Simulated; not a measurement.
Consider the redistribution: `[CH3][Al]([OH])[C](=N)Cl` + `C[SiH3]` → `[CH3][Al]([CH3])[OH]` + `N=C([SiH3])Cl`.

Computed with an electronic-structure code on PBE0-D4/def2-TZVP structures; ΔE is electronic, products minus reactants. CCSD(T)/CBS is the MP2 limit (def2-TZVPP, def2-QZVPP) plus CCSD(T) − MP2 in def2-TZVPP, frozen cores. This one scheme is used for every species. Functionals use def2-TZVPP. Each species was taken in one conformer, which may not be the lowest.

```tsv
level	ΔE (kJ/mol)
ωB97M-V	21.9
MP2/def2-SVP	23.8
```

(1) What does CCSD(T)/CBS give? (Estimate.)

Largest T1 diagnostic among the species: 0.013.

## Answers

(1) The calculation gave: +20.9 kJ/mol. The listed levels differ from it by 1.0, 2.9 kJ/mol.

At CCSD(T), def2-SVP lies +3.3 kJ/mol from the extrapolated value and def2-TZVPP +1.5 kJ/mol. Leaving LDA and LC-ωPBE aside and taking each functional with its dispersion term where it has one, the values, not all of them listed here, spread over 4.8 kJ/mol, from PBE-D4 to B97M-V.

CCSD(T)/CBS has its own doubt, a few kJ/mol and more with outer-core shells, so smaller differences from it don't rank the levels.

Wall times of runs on species here (8 to 11 atoms): LC-wPBE/def2-TZVPP single point (3 runs), 0.75 to 6.5 s each; PBE0-D4/def2-TZVP vibrational analysis (4 runs), 18 s to 4.7 min each. They ran on 2 to 4 threads of various Arm Neoverse and Intel Xeon processors (where recorded). Some hosts were shared with other jobs. The program was a development build.
